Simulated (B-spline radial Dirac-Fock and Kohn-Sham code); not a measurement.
## Elastic scattering of 5.36 keV electrons by the Ra atom

Level of theory: relativistic (Dirac) partial waves in the static field of the Dirac-Fock atom with Furness-McCarthy exchange, without polarisation or absorption potentials; a radial finite-basis atomic code.

Input of the calculation (task.json; shells as n, l, electrons):

```json
{"items": [{
  "Z": 88,
  "q": 0,
  "cfg": [[1, 0, 2], [2, 0, 2], [2, 1, 6], [3, 0, 2], [3, 1, 6], [3, 2, 10], [4, 0, 2], [4, 1, 6], [4, 2, 10], [4, 3, 14], [5, 0, 2], [5, 1, 6], [5, 2, 10], [6, 0, 2], [6, 1, 6], [7, 0, 2]],
  "A": 226,
  "rrms": 5.7211,
  "do": "elastic",
  "energies": [[5360.0, 0]],
  "theta": [5, 10, 15, 20, 25, 30, 35, 40, 45, 50, 55, 60, 65, 70, 75, 80, 85, 90, 95, 100, 105, 110, 115, 120, 125, 130, 135, 140, 145, 150, 155, 160, 165, 170, 175]
}]}
```

Launch: `python xray2_run.py task.json out`

```
θ (°)  dσ/dΩ (a₀²/sr)  Sherman function
    5            44.8             0.000
   10            6.21            -0.001
   15            1.88            -0.004
   20           0.845            -0.003
   25           0.448             0.006
   30           0.267             0.021
   35           0.175             0.034
   40           0.121             0.035
   45          0.0878             0.015
   50          0.0665            -0.023
   55          0.0530            -0.070
   60          0.0445            -0.107
   65          0.0390            -0.118
   70          0.0353            -0.096
   75          0.0325            -0.047
   80          0.0299             0.019
   85          0.0270             0.093
   90          0.0238             0.168
   95          0.0203             0.236
  100          0.0167             0.290
  105          0.0134             0.311
  110          0.0107             0.267
  115         0.00924             0.125
  120         0.00928            -0.085
  125          0.0112            -0.247
  130          0.0150            -0.304
  135          0.0208            -0.291
  140          0.0284            -0.251
  145          0.0374            -0.207
  150          0.0471            -0.166
  155          0.0571            -0.130
  160          0.0665            -0.098
  165          0.0747            -0.071
  170          0.0811            -0.046
  175          0.0851            -0.022
```

The total elastic cross section is 6.52 a₀², the first transport cross section 0.434 a₀² and the second, weighted with (3/2) sin²θ, 0.549 a₀². The mean deflection is ⟨1 − cos θ⟩ = 0.0665, and 2.3 % of the collisions scatter beyond 90°.

On this grid of angles the cross section has a minimum near 115°.
